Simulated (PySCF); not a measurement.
## Telling isomers of C$_{4}$H$_{13}$NO$_{2}$Si$_{2}$ apart by NMR

No solvent, non-relativistic, fast rotation and ring inversion assumed for equivalent nuclei, one conformer. GIAO PBE0/pcSseg-1 shieldings; coordinates at the GFN2-xTB level; PySCF 2.14.

Scale: ¹H (31.72 ppm), ¹³C (186.93 ppm) against TMS (reference shieldings calculated alike). Where no couplings were computed, multiplicities follow the n + 1 count of equivalent neighbours, and m marks all less simple cases (inequivalent or close neighbours, rings, F or P nearby). Acid and N–H amide carbonyl carbons lie up to 10 ppm further downfield in solution (hydrogen bonding). Shifts are as computed. Against solution values, carbons near 30 ppm lie about +3 ppm off and those near 130 ppm about +5 ppm. Of 1309 compounds with measured shifts, 239 miss one by over three times the rms of a fit or turn the order of signals round; such compounds aren't used in these exercises. OH and NH positions are gas-phase values without hydrogen bonding to other molecules.

(1) Tabulate the signals of `C[SiH2]NC(=O)[C@@H](C)O[SiH3]`, `C[C@H](C=O)O[SiH2]N(C)[SiH3]` and their relative energies.

(2) What is the quickest way to tell C[SiH2]NC(=O)[C@@H](C)O[SiH3] from C[C@H](C=O)O[SiH2]N(C)[SiH3]?

## Answers

(1) 
| SMILES | carbon types | δC | δH | E rel. (kcal/mol) |
| --- | --- | --- | --- | --- |
| C[SiH2]NC(=O)[C@@H](C)O[SiH3] | 1×C 1×CH 2×CH3 | 186.9, 70.5, 25.0, -6.3 | 5.06 (s, 3H), 5.02 (m, 1H), 4.96 (m, 1H), 4.38 (q, 1H), 4.25 (br s, 1H), 1.35 (d, 3H), 0.18 (m, 3H) | 0.0 |
| C[C@H](C=O)O[SiH2]N(C)[SiH3] | 2×CH 2×CH3 | 209.8, 80.7, 32.9, 18.8 | 9.70 (d, 1H), 5.34 (m, 1H), 5.33 (m, 1H), 4.90 (m, 1H), 4.57 (s, 3H), 2.82 (s, 3H), 1.46 (d, 3H) | 17.7 |

Energies are electronic energies at PBE0/pcSseg-1 on these geometries, without zero-point or thermal terms, each for the one conformer computed, which needn't be the lowest.

(2) Both give the same number of carbon signals, but DEPT or the intensities differ. The first has an amide carbonyl carbon (C) at 186.9 ppm, the second an aldehyde carbonyl carbon (CH) at 209.8 ppm. In the proton spectra the most deshielded non-exchanging signals are 5.06 (s, 3H) and 9.70 (d, 1H).

Time and hardware: of two timed runs behind this (PBE0/pcSseg-1 NMR shielding; inputs of 22 atoms), the shorter needed 58 s of wall time and the longer 95 s, on one thread of Arm Neoverse N1 or Arm Neoverse V1. The hosts were shared, so the times are rough.
